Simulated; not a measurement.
One composition, many first guesses: H8O3Si3, drawn as O[SiH2][Si](O)(O)[SiH3]. Multiplicity 1 throughout.

Start A:

```xyz
14

O     -1.2795    -1.2226    -2.3480
Si    -0.7563     0.1589    -1.4746
Si     0.3011    -0.4900     0.3820
O      1.6640    -1.4421    -0.0439
O     -0.7641    -1.4157     1.3596
Si     0.9741     1.3197     1.5045
H     -1.7337    -0.8556    -3.1478
H     -1.9177     0.9856    -1.1141
H      0.1677     0.9429    -2.3071
H      1.5015    -2.3194     0.3856
H     -1.5163    -0.8040     1.5616
H     -0.1985     2.1304     1.8642
H      1.8765     2.1094     0.6538
H      1.6813     0.9025     2.7241
```
Charge 0, spin multiplicity 1.

Level of theory: PBE0/def2-TZVP, restricted.

```tsv
	start	first stationary point	final structure	point group; torsions O1-Si2-Si3-Si6, H7-O1-Si2-Si3, Si2-Si3-O4-H10 (°)	ΔE (kcal/mol)
A	torsions set: O1-Si2-Si3-Si6 = 180 deg, H7-O1-Si2-Si3 = 180 deg, Si2-Si3-O4-H10 = -120 deg	minimum	same bonds	C1; 122, -178, -3	0.2
B	torsions set: O1-Si2-Si3-Si6 = -60 deg, H7-O1-Si2-Si3 = 0 deg, Si2-Si3-O4-H10 = 120 deg	minimum	same bonds	C1; -65, 56, 175	1.0
C	torsions set: O1-Si2-Si3-Si6 = 180 deg, H7-O1-Si2-Si3 = 60 deg, Si2-Si3-O4-H10 = 120 deg	minimum	same bonds	C1; -94, -27, 163	1.0
D	torsions set: O1-Si2-Si3-Si6 = 120 deg, H7-O1-Si2-Si3 = -120 deg, Si2-Si3-O4-H10 = 60 deg	minimum	same bonds	C1; 134, 180, -26	0.0
E	torsions set: O1-Si2-Si3-Si6 = 60 deg, H7-O1-Si2-Si3 = -60 deg, Si2-Si3-O4-H10 = 0 deg	minimum	same bonds	C1; 47, -44, -58	2.4
```

ΔE is the electronic energy of the final structure above the lowest one found. Bonds are judged by distance (1.2 times the sum of covalent radii, 1.32 for bridging hydrogen, 1.5 where pieces are held stiffly; atoms across a flat four-ring of two O, N, S or halogen bridges, and doubly bridged s-block atoms, are not joined). A few starts can't show that the lowest structure is among them.
